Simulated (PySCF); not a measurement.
**Static response to an electric field**

Species: Mo(C5H4Me)2F2, C12H14F2Mo (singlet state).
Geometry (PBE0-D3(BJ)/def2-SVP, Å), atoms numbered from 1 in this order:
```
atom  x, y, z in Å
Mo1   -0.125   -0.402   -0.052
C2     0.406   -0.080    2.286
C3     1.760    0.306    2.757
C4    -0.614    0.808    1.835
C5    -1.731    0.004    1.431
C6    -1.375   -1.381    1.542
C7    -0.052   -1.398    2.070
H8     2.177   -0.457    3.428
H9     1.734    1.271    3.282
H10    2.414    0.401    1.874
H11   -0.583    1.894    1.905
H12   -2.721    0.383    1.200
H13   -2.012   -2.246    1.372
H14    0.560   -2.290    2.189
C15    0.185    0.591   -2.240
C16    1.484    1.154   -2.689
C17   -0.216   -0.759   -2.356
C18   -1.489   -0.952   -1.744
C19   -1.867    0.330   -1.226
C20   -0.811    1.268   -1.484
H21    1.400    2.232   -2.886
H22    1.840    0.648   -3.597
H23    2.219    0.996   -1.882
H24    0.406   -1.552   -2.765
H25   -2.089   -1.859   -1.772
H26   -2.841    0.582   -0.822
H27   -0.811    2.330   -1.245
F28    1.754    0.204   -0.054
F29    0.879   -2.071   -0.326
```

Level: PBE0/def2-SVPD (PySCF), static field, nuclei fixed, core orbitals frozen in the response. The polarisability tensor in these axes (au):

```
x   152.31   5.12   2.96
y     5.12 143.01  -8.11
z     2.96  -8.11 196.51
```

Task: Give the principal values, the mean and the anisotropy Δα = √{½[(α1 − α2)² + (α2 − α3)² + (α1 − α3)²]}.

Result: Principal values 139.44, 154.56 and 197.82 au; mean 163.94 au = 24.29 Å³ = 27.03 × 10⁻⁴⁰ C²·m²/J; Δα = 52.48 au (32 % of the mean).

Task: What is the dipole moment, and where does it point?

Result: (-3.85, 2.24, 0.49) D, 4.48 D in size, pointing from the negative to the positive side. Measured along this direction, the outermost atoms are F29 and H8 at the negative end and H12 and H26 at the positive end.

Task: Give the principal axes and the span of the nuclei along them.

Result: Largest value along (0.05, -0.14, 0.99), where the nuclei span 7.12 Å; middle along (0.92, 0.40, 0.01), 5.13 Å; least along (-0.39, 0.91, 0.15), 4.52 Å. The response follows the extents in order.

Task: Rayleigh depolarisation ratio (linearly polarised light, static tensor)?

Result: ρ = 3Δα²/(45ᾱ² + 4Δα²) = 8262.5/(1209467 + 11016.6) = 0.00677.

Task: Molar refractivity from α?

Result: Lorentz–Lorenz: R = (4π/3)N_A α = 2.5225 cm³/(mol·Å³) × 24.29 Å³ = 61.3 cm³/mol, in the limit of long wavelengths.

Task: Find the Langevin capture rate constant for H3O+ (19.018 u) meeting this molecule (294.012 u), k = 2.342 × 10⁻⁹ cm³/s × √(α in Å³ / reduced mass in u).

Result: The reduced mass is 17.86 u, so k = 2.73 × 10⁻⁹ cm³/s. The formula leaves out the permanent dipole, which adds to the capture rate.

Geometry: PBE0-D3(BJ)/def2-SVP; no solvent, vibrations or thermal averaging. Atoms past krypton carry effective core potentials; spin–orbit coupling is left out.

Time and hardware: the TDDFT PBE0/def2-SVPD run behind this (29 atoms in its input) took 2.7 min of wall time on 2 threads of Intel Xeon 6975P-C, with a peak memory of 3.5 GiB. The host was shared, so the time is rough.
